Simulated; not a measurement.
A set of 12 reactions (redistribution), with CCSD(T)/CBS values in kJ/mol:

| reaction | ΔE |
| --- | --- |
| `B[SiH2]O` + `CN([SiH2]F)[SiH2]Cl` → `BN(C)[SiH2]Cl` + `O[SiH2][SiH2]F` | -75.6 |
| `[SiH3]B[SiH2]Cl` + `CO[SiH2]N` → `N[SiH2][SiH2]Cl` + `COB[SiH3]` | -45.2 |
| `C=[CH][Ge]([F])([F])[F]` + `O=C=[N][AlH][Cl]` → `O=C=[N][Ge]([F])([F])[F]` + `C=[CH][AlH][Cl]` | 107.4 |
| `O=C=[N][GeH3]` + `CB(F)BCl` → `C[B](F)[GeH3]` + `O=C=NBCl` | -79.8 |
| `C[O][Ga]([OH])[SH]` + `C[Si]S` → `[OH][Ga]([SH])[SH]` + `CO[Si]C` | -52.7 |
| `C[Si](O)(O)[SiH3]` + `[CH3][GaH][SH]` → `C[Si](C)(O)O` + `[SiH3][GaH][SH]` | -46.0 |
| `[SiH3]N[SiH2]Br` + `[Cl][Mg][Cl]` → `[SiH3]N[SiH2]Cl` + `[Cl][Mg][Br]` | -11.3 |
| `O=C[BH][GeH3]` + `C[S][AlH][F]` → `C[S][AlH][GeH3]` + `O=CBF` | 14.3 |
| `C#[C][GeH2][CH3]` + `C#CC(=O)[SiH3]` → `C#[C][GeH2][C]#C` + `CC(=O)[SiH3]` | -19.7 |
| `[CH3][Cd][O]C(C)(C)C` + `F[Si]Cl` → `[CH3][Cd][F]` + `CC(C)(C)O[Si]Cl` | -14.7 |
| `[BH2][AlH][SbH2]` + `C[SiH2]OB(O)O` → `[BH2][AlH][O][SiH2]C` + `O[B](O)[SbH2]` | 49.7 |
| `NB(Cl)Cl` + `N[SiH](N)N` → `NB(N)Cl` + `N[SiH](N)Cl` | -60.0 |

Calculated with an electronic-structure code (gas phase, PBE0-D4/def2-TZVP geometries, no zero-point term in ΔE). CCSD(T)/CBS adds triple-zeta CCSD(T) − MP2 to the extrapolated MP2 energy (def2 sets, frozen cores). This one scheme is used for every species. DFT in def2-TZVPP. B3LYP here is the variant with VWN-RPA as its local correlation; programs differ in this. Elements past krypton have def2 core potentials. For Br, Cd, Ga, Ge, Mg, Sb outer-core shells are correlated without core-valence functions, which leaves a few kJ/mol of doubt a bond. Scalar relativity is left out up to krypton. One conformer a species, not always the lowest.

(1) Give the mean, mean absolute and largest difference (level minus CCSD(T)/CBS, kJ/mol) for: PBE-D4, r2SCAN-D4, ωB97M-V, B2PLYP, r2SCAN, B3LYP, HF/def2-TZVPP, SCS-MP2/def2-TZVPP, CCSD/def2-TZVPP, CCSD(T)/def2-TZVPP, SCS-MP2/def2-QZVPP, HF/CBS(def2), MP2/CBS(def2), CCSD/CBS(def2). (Estimate.)

The largest T1 diagnostic in the set is 0.018, for `O=C[BH][GeH3]` (customary mark 0.02).

CCSD(T)/CBS is a level of theory with its own doubt, and the functionals carry their triple-zeta basis error, so these figures describe this set and don't rank the functionals.

Results:

(1) The program gave:
```
             level  mean  mean absolute  largest
            PBE-D4  -1.8            6.7    -16.3
         r2SCAN-D4  -0.1            4.8    -10.8
           ωB97M-V  -2.3            2.5     -5.2
            B2PLYP  -1.2            1.8     -4.6
            r2SCAN  -0.1            4.8    -10.8
             B3LYP  -2.2            3.9     -8.5
     HF/def2-TZVPP  -2.2            9.9    -22.3
SCS-MP2/def2-TZVPP   0.2            3.0      7.1
   CCSD/def2-TZVPP  -0.4            2.8     -8.3
CCSD(T)/def2-TZVPP  -0.2            2.4      5.9
SCS-MP2/def2-QZVPP   0.4            2.2     -7.0
      HF/CBS(def2)  -2.1            9.9     19.9
     MP2/CBS(def2)   0.8            1.7      7.0
    CCSD/CBS(def2)  -0.2            1.9      3.4
```

Wall times of runs on species here (3 to 19 atoms): PBE-D4/def2-TZVPP single point (48 runs), 0.9 to 15 s each on 2 to 4 threads, plus one NVIDIA H100 GPU for 5 of the runs; r2SCAN-D4/def2-TZVPP single point (48 runs), 1.6 to 11 s each on 2 to 4 threads, plus one NVIDIA H100 GPU for 5 of the runs; wB97M-V/def2-TZVPP single point (48 runs), 3.5 to 24 s each on 2 to 4 threads, plus one NVIDIA H100 GPU for 5 of the runs; CCSD(T)/def2-QZVPP single point (6 runs), 2.8 to 28 s each on 2 threads, plus one NVIDIA H100 GPU for 5 of the runs; PBE0-D4/def2-TZVP relaxation (48 runs), 5.5 s to 5.4 min each on 2 to 4 threads, plus one NVIDIA H100 GPU for 7 of the runs; PBE0-D4/def2-TZVP vibrational analysis (39 runs), 5.5 s to 5.2 min each on 2 to 4 threads, plus one NVIDIA H100 GPU for one of the runs. They ran on various AMD EPYC, Arm Neoverse and Intel Xeon processors (where recorded). Some hosts and some GPUs were shared, and the program was a development build.
